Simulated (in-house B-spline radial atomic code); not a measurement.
How numerical settings move a run on U, [Rn] 5f3 6d1 7s2. Computed with an all-electron radial atomic-structure program (B-spline basis): Dirac-Hartree-Fock, average of configuration, Fermi nucleus of rms radius 5.8571 fm.

Command:
```bash
python run_scf.py task.json out
```
Settings of the sound reference run:
```
Z                92
electrons        92
configuration    [Rn] 5f3 6d1 7s2
hamiltonian      dirac
method           hf
spin_polarised   False
nucleus          fermi
rms_radius       5.8571
mass_number      238
atomic_mass      238.0508
speed_of_light   137.036
knot_spacing     0.22
spline_order     8
gauss_points     12
box_radius       50
max_iterations   70
damping          0.5
damped_steps     3
diis_vectors     10
tolerance        1e-08
start            Thomas-Fermi
```

Time taken, with all properties: 3.2 s on 1 thread of Intel(R) Xeon(R) 6975P-C (shared host).

It converges in 12 iterations to -28052.197484 hartree, with 6d5/2 at -4.98737 eV. The other runs change the listed settings, some to values that make no sense; their results aren't properties of the atom or ion. Radii are in bohr (the nuclear one in fm), a minus after a letter asks for a j subshell, and «unchanged» means within 1e-8 hartree. The run stops when the residual is below 10 × tolerance × max(1, Z/10), or a noise floor if that is larger, and the energy moves by less than 1e-8 × √|E| hartree; so very loose and very tight tolerances often act alike.

| changed settings | outcome |
| --- | --- |
| gauss_points = 5, first_knot = 0.000109, max_iterations = 3, start = bare nucleus | not converged after 3 iterations, last residual 2.0e+00, last energy +6.88e+01 hartree from the reference |
| first_knot = 0.0109 | converged in 12 iterations, energy +2.39e+01 hartree from the reference, 6d5/2 level -1.8e-02 eV |
| knot_spacing = 2, max_iterations = 75, diis_vectors = 1 | converged in 16 iterations, energy +8.11e+03 hartree from the reference, 6d5/2 level -4.7e+01 eV (the program warns: 6d5/2 reaches the box edge; 2s1/2 reaches the box edge) |
| first_knot = 0.00326 | converged in 12 iterations, energy +8.25e+00 hartree from the reference, 6d5/2 level -4.8e-03 eV |
| damping = 0 | converged in 14 iterations, energy unchanged, 6d5/2 level -1.0e-05 eV |
| first_knot = 0.00326, max_iterations = 2, tolerance = 0.01 | not converged after 2 iterations, last residual 2.1e-01, last energy +1.02e+01 hartree from the reference |
| gauss_points = 4 | converged in 12 iterations, energy +6.56e-05 hartree from the reference, 6d5/2 level +7.8e-07 eV |
| first_knot = 0.00109 | converged in 12 iterations, energy +2.01e+00 hartree from the reference, 6d5/2 level -1.1e-03 eV |
| damping = 0.2 | converged in 13 iterations, energy unchanged, 6d5/2 level -3.4e-05 eV |
| gauss_points = 6 | converged in 12 iterations, energy +1.29e-07 hartree from the reference |
| gauss_points = 16 | converged in 12 iterations, energy unchanged |
| method = scan,scan | stopped with error: meta-GGAs are not served with the Dirac Hamiltonian |
| spline_order = 6, max_iterations = 50, tolerance = 1e-05, start = bare nucleus | converged in 14 iterations, energy +4.62e-05 hartree from the reference, 6d5/2 level +1.2e-04 eV |
| electrons = 95, configuration = [Rn] 5f3 6d1 7s2 8s3, max_iterations = 50 | stopped with error: shell 8s holds at most 2 electrons |
| damping = 0.95 | converged in 14 iterations, energy unchanged, 6d5/2 level +3.5e-06 eV |
| first_knot = 0.0326 | converged in 12 iterations, energy +2.44e+02 hartree from the reference, 6d5/2 level -1.8e-01 eV |

Problem. What happens with gauss_points = 5?

Solution. Converged in 12 iterations, energy -3.06e-06 hartree from the reference.

Problem. What happens with first_knot = 1.09e-05?

Solution. Converged in 12 iterations, energy +1.36e-06 hartree from the reference.

Problem. What happens with electrons = 93, configuration = [Rn] 5f3 6d1 7s2 8s-1, max_iterations = 50?

Solution. Stopped with error: j subshells need the Dirac Hamiltonian and l > 0.

Problem. What happens with gauss_points = 3?

Solution. Converged in 12 iterations, energy +2.03e-02 hartree from the reference, 6d5/2 level +6.9e-05 eV.
